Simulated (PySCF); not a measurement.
**C$_{7}$H$_{7}$NO$_{2}$: full NMR table**

```yaml
Formula: C7H7NO2
SMILES: COC(=O)c1cccnc1
InChI: InChI=1S/C7H7NO2/c1-10-7(9)6-3-2-4-8-5-6/h2-5H,1H3
Point_group_of_the_computed_structure: C1
Degrees_of_unsaturation: 5
Carbon_signals: 7
Proton_signals: 5
```

Molfile (atoms numbered from 1):
```
C7H7NO2
     RDKit          3D

 17 17  0  0  0  0  0  0  0  0999 V2000
    3.2668   -0.2144    0.5828 C   0  0  0  0  0  0  0  0  0  0  0  0
    1.8886   -0.5223    0.4722 O   0  0  0  0  0  0  0  0  0  0  0  0
    1.0729    0.5163    0.2716 C   0  0  0  0  0  0  0  0  0  0  0  0
    1.4566    1.6555    0.1837 O   0  0  0  0  0  0  0  0  0  0  0  0
   -0.3514    0.1057    0.1696 C   0  0  0  0  0  0  0  0  0  0  0  0
   -1.3133    1.0865   -0.0829 C   0  0  0  0  0  0  0  0  0  0  0  0
   -2.6442    0.7020   -0.1771 C   0  0  0  0  0  0  0  0  0  0  0  0
   -2.9557   -0.6490   -0.0115 C   0  0  0  0  0  0  0  0  0  0  0  0
   -2.0476   -1.5915    0.2308 N   0  0  0  0  0  0  0  0  0  0  0  0
   -0.7746   -1.2209    0.3171 C   0  0  0  0  0  0  0  0  0  0  0  0
    3.7714   -1.1500    0.8495 H   0  0  0  0  0  0  0  0  0  0  0  0
    3.6579    0.1675   -0.3723 H   0  0  0  0  0  0  0  0  0  0  0  0
    3.4370    0.5491    1.3555 H   0  0  0  0  0  0  0  0  0  0  0  0
   -0.9927    2.1245   -0.1988 H   0  0  0  0  0  0  0  0  0  0  0  0
   -3.4327    1.4308   -0.3749 H   0  0  0  0  0  0  0  0  0  0  0  0
   -3.9975   -0.9840   -0.0792 H   0  0  0  0  0  0  0  0  0  0  0  0
   -0.0373   -2.0050    0.5148 H   0  0  0  0  0  0  0  0  0  0  0  0
  1  2  1  0
  2  3  1  0
  3  4  2  0
  3  5  1  0
  5  6  1  0
  6  7  2  0
  7  8  1  0
  8  9  2  0
  9 10  1  0
 10  5  2  0
  1 11  1  0
  1 12  1  0
  1 13  1  0
  6 14  1  0
  7 15  1  0
  8 16  1  0
 10 17  1  0
M  END
```

[PySCF 2.14: geometry: PBE0-D3(BJ)/def2-SVP; PBE0/pcSseg-1 with gauge-including orbitals; no solvent; a single conformation; no relativistic terms; rapidly exchanging positions averaged]

References, each an isolated molecule treated in the same way: 1H, 13C vs TMS; 15N vs NH3; 17O against H2O.

```tsv
carbon	δC, type	δH (multiplicity)	HMBC from (2–3 bonds)	span of the C tensor (ppm)
C1	52.3, CH3	3.91 (s)	–	74
C3	169.8, C	–	H17, H14, H11/H12/H13	150
C5	128.4, C	–	H17, H14, H15	210
C6	143.9, CH	8.57 (d)	H17, H16, H15	256
C7	127.9, CH	7.37 (m)	H16, H14	231
C8	159.6, CH	8.91 (d)	H17, H14, H15	232
C10	157.3, CH	9.39 (s)	H16, H14	221
```

Other nuclei:
| atoms | nucleus | environment | δ (ppm) | σ (ppm) |
| --- | --- | --- | --- | --- |
| N9 | 15N | pyridine-type ring nitrogen | 360.8 | -95.1 |
| O4 | 17O | ester carbonyl oxygen | 418.6 | -84.0 |
| O2 | 17O | ester alkoxy oxygen | 177.5 | 157.1 |

- Carbon types of the structure: 2 × C, 4 × CH, 1 × CH3, which accounts for all hydrogens.
- δC 169.8: ester carbonyl carbon; lone-pair donation from the attached heteroatom keeps it upfield of a ketone carbonyl.
- δC 159.6, 157.3: aromatic CH next to a ring nitrogen; the adjacent pyridine-type nitrogen withdraws density from it.
- δC 143.9, 127.9: aromatic CH.
- δH 9.39, 8.91: hydrogen on an aromatic CH next to a ring nitrogen; ring current plus the neighbouring ring nitrogen.
- δH 8.57, 7.37: hydrogen on an aromatic CH.

Shifts are as computed. Against solution values, carbons near 30 ppm lie about +2 ppm off and those near 130 ppm about +5 ppm. Of 1211 compounds with measured shifts, 218 miss one by over three times the rms of a fit or turn the order of signals round; such compounds aren't used in these exercises. Unscaled 17O shifts of doubly bonded oxygen tend to come out too high, by tens of ppm or more. Experimental scales use liquid or dissolved standards, which lie at an offset from isolated NH3 (liquid NH3: subtract about 20 ppm) and H2O (liquid H2O: subtract about 36 ppm). Unscaled 15N shifts of sp2 nitrogen come out 20 to 40 ppm too high even then. No couplings were computed; multiplicities are counted from neighbouring protons, with m where these are inequivalent, close in shift, in a saturated or five-membered ring or joined by F or P, and br s for small geminal =CH2 splittings.

Time and hardware: the PBE0/pcSseg-1 NMR shielding run behind this (17 atoms in its input) took 33 s (wall time) on one thread (processor not recorded).
